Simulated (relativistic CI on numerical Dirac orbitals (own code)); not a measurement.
**One change at a time: No LXXXV**

Base calculation: Dirac-Coulomb-Breit CI, KLI orbitals optimised for each configuration, model QED (radiative potential, 1s self-energy scaled to tabulated hydrogen-like ionisation energies), unscaled Slater integrals.

CI space (outside the closed core [Ne]): 3s2 3p6, 3s2 3p5 3d, 3s 3p6 3d, 3s2 3p5 4s, 3s2 3p5 4p, 3s2 3p5 4d, 3s2 3p5 4f, 3s 3p6 4s, 3s 3p6 4p, 3p6 3d 4p, 3s 3p6 4d, 3s 3p6 4f, 3s2 3p5 5s, 3s2 3p5 5p, 3s2 3p5 5d, 3s2 3p5 5f, 3s2 3p5 5g, 3s 3p6 5s, 3s2 3p5 6s, 3s2 3p5 6p, 3s 3p6 5p, 3s2 3p5 6d, 3p6 3d2, 3p5 3d3, 3p5 3d2 4s, 3p5 3d2 4p, 3p5 3d2 4d, 3p5 3d2 4f, 3p6 3d 4s, 3p5 3d 4s2, 3p5 3d 4s 4p, 3p5 3d 4s 4d, 3p5 3d 4s 4f. Double excitations out of closed p, d and f shells are left out; levels of such configurations are missing from the list, as are those of other unlisted configurations, and high levels can miss mixing partners. These lack a partner that the ground configuration has and come out too high: 3s2 3p5 5s, 3s2 3p5 5p, 3s2 3p5 5d, 3s2 3p5 5f, 3s2 3p5 5g.

Variants: (1) Breit term removed; (2) only the first 3 configurations. Shifts of the energy above 3s2 3p6 1S_0, in eV, for the lowest level and the first level of each name with at least 55 % of one term (blank where a level changes its place among those of its configuration and J or its character, or is not in the variant):

| Level | Base | Δ(1) | Δ(2) |
| --- | --- | --- | --- |
| 3s2 3p6 1S_0 | 0.00 | 0.00 | 0.00 |
| 3s2 3p5 3d 3P°_0 | 363.35 | +1.54 | -0.90 |
| 3s2 3p5 3d 3P°_1 | 382.46 | +3.13 | -0.91 |
| 3s2 3p5 3d 3F°_4 | 718.26 | +11.64 | -0.80 |
| 3s2 3p5 3d 3D°_3 | 743.97 | +9.87 | -0.93 |
| 3s2 3p5 3d 1P°_1 | 788.34 | +9.40 | -0.93 |
| 3s2 3p5 3d 3F°_2 | 2113.70 | +21.60 | -0.83 |
| 3s 3p6 3d 3D_1 | 2488.46 | +6.28 | -0.40 |
| 3s 3p6 3d 3D_2 | 2500.09 | +7.46 | -0.42 |
| 3s 3p6 3d 3D_3 | 2833.06 | +13.89 | -0.44 |
| 3s 3p6 3d 1D_2 | 2855.69 | +12.82 | -0.41 |
| 3s2 3p5 4s 3P°_2 | 4828.34 | +9.67 |  |
| 3s2 3p5 4s 1P°_1 | 4834.71 | +9.78 |  |
| 3p6 3d2 3F_2 | 5001.82 | +14.04 |  |

At this charge energies of transitions that change n are usually good to better than 1 %, and those within a shell (Δn = 0) to a few per cent.

Ionisation energy from the two ground configurations alone: base 12419.2 eV; Breit term removed 12438 eV. The NIST ASD value (theoretical) is 12420 eV.

LS names give the leading component of a level, which can be under half, so a name can repeat, a term be missing and a line seem to break the LS rules.

Timing: 3 timed runs behind this took 0.15 to 4.7 s of wall time each, on one thread of Arm Neoverse N1 or Arm Neoverse V1. The hosts were shared with other jobs, which can slow a run.
